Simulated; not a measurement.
Reactions of C2H8FNOSi (`CN[SiH](F)OC`).

Isolated molecules relaxed with PBE0-D4/def2-TZVP; ΔE leaves out vibrations. CBS: MP2 limit from def2 TZ/QZ plus the TZ coupled-cluster correction, frozen cores. This one scheme is used for every species, atoms too. DFT in def2-TZVPP. Open shells (•) are unrestricted, without spin–orbit coupling. Spin–orbit coupling would lower the free atoms: a little for C, F, O, Si. One conformer a species, not always the lowest.

```
                                                                            reaction  PBE-D4 (eV)  r2SCAN-D4 (eV)  CCSD(T)/CBS(def2) (eV)
                                       `CN[SiH](F)OC` + NH₃ → `CO[SiH](N)F` + CH₃NH₂         0.05            0.03                    0.04
                                                `CN[SiH](F)OC` → `CO[SiH2]F` + `C=N`         2.07            2.17                    2.07
                                                    `CN[SiH](F)OC` → `CC[Si](N)(O)F`        -1.38           -1.43                   -1.43
`CN[SiH](F)OC` + `[F][Al]([F])[O][SiH3]` → `CO[SiH](F)O[SiH3]` + `C[NH][Al]([F])[F]`        -0.01           -0.01                    0.00
                              `CN[SiH](F)OC` + `C=CCCl` → `CN[SiH2]F` + `C=CC(Cl)OC`         1.51            1.63                    1.70
                                           `CN[SiH](F)OC` + H₂ → `CN[SiH2]F` + CH₃OH         0.93            1.06                    1.01
                                          `CN[SiH](F)OC` + H₂ → `CO[SiH2]F` + CH₃NH₂         0.58            0.64                    0.60
                                   `CN[SiH](F)OC` → 2 C• + F• + 8 H• + N• + O• + Si•        56.89           56.03                   56.22
                             `CN[SiH](F)OC` + silanol → `CO[SiH](F)O[SiH3]` + CH₃NH₂        -0.57           -0.65                   -0.66
                               `CN[SiH](F)OC` + acetylene → `C#C[SiH](F)OC` + CH₃NH₂         0.27            0.31                    0.33
```

Largest T1 diagnostic: 0.013, for `C#C`.

Wall times of runs on species here (2 to 14 atoms): PBE0-D4/def2-TZVPP single point (18 runs), 0.05 to 18 s each on 2 to 4 threads, plus one NVIDIA H100 GPU for 4 of the runs; r2SCAN-D4/def2-TZVPP single point (18 runs), 0.2 to 13 s each on 2 to 4 threads, plus one NVIDIA H100 GPU for 4 of the runs; CCSD(T)/def2-TZVPP single point (18 runs), 0.1 s to 4.5 min each on 2 to 4 threads, plus one NVIDIA H100 GPU for 6 of the runs; PBE0-D4/def2-TZVP vibrational analysis (14 runs), 0.15 s to 3.8 min each on 2 to 4 threads. They ran on AMD EPYC 7R13 or Arm Neoverse V1 (where recorded). Some hosts and some GPUs were shared, so the times are rough. The program was a development build.
